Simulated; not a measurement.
Values are calculated unless marked as measured or tabulated.
Isoelectronic series with 47 electrons, each ion in its NIST ground configuration. Level of theory: scalar-relativistic Kohn-Sham, SCAN, spin-polarised, spherical densities, finite nucleus; open shells are filled with parallel spins first (spin-orbit coupling, left out, can overturn this in heavy ions); meta-GGA in the generalised Kohn-Sham scheme; Fermi nuclear charge, rms radius of each element as measured or else 0.836 A^(1/3) + 0.57 fm (a radial shooting solver on a logarithmic mesh with Libxc functionals). Total energies (hartree) and mean radii <r> (bohr):

Ag: configuration [Kr] 4d10 5s1; E (hartree) -5317.05346; 4d down 1.394; 4d up 1.433; 4p up 1.003
Te5+: configuration [Kr] 4d10 5s1; E (hartree) -6790.12289; 4d down 0.9476; 4d up 0.9555; 4p up 0.8191
Sm15+: configuration [Kr] 4d10 4f1; E (hartree) -10359.6176; 4d down 0.6290; 4d up 0.6287; 4p up 0.5941
Ho20+: configuration [Kr] 4d10 4f1; E (hartree) -12470.0535; 4d down 0.5409; 4d up 0.5406; 4p up 0.5211
Hf25+: configuration [Kr] 4d10 4f1; E (hartree) -14808.0441; 4d down 0.4753; 4d up 0.4749; 4p up 0.4637
Ir30+: configuration [Kr] 4d10 4f1; E (hartree) -17383.9623; 4d down 0.4241; 4d up 0.4238; 4p up 0.4173
Pb35+: configuration [Kr] 4d10 4f1; E (hartree) -20210.0400; 4d down 0.3830; 4d up 0.3827; 4p up 0.3791
Fr40+: configuration [Kr] 4d10 4f1; E (hartree) -23300.8275; 4d down 0.3491; 4d up 0.3489; 4p up 0.3469
U45+: configuration [Kr] 4d10 4f1; E (hartree) -26674.2886; 4d down 0.3207; 4d up 0.3205; 4p up 0.3194
Bk50+: configuration [Kr] 4d10 4f1; E (hartree) -30353.4308; 4d down 0.2966; 4d up 0.2964; 4p up 0.2956
No55+: configuration [Kr] 4d10 4f1; E (hartree) -34363.7344; 4d down 0.2757; 4d up 0.2755; 4p up 0.2748

Time and hardware: 11 timed runs behind this needed 0.23 to 0.75 s of wall time each (median 0.24 s), on one thread (processor not recorded).
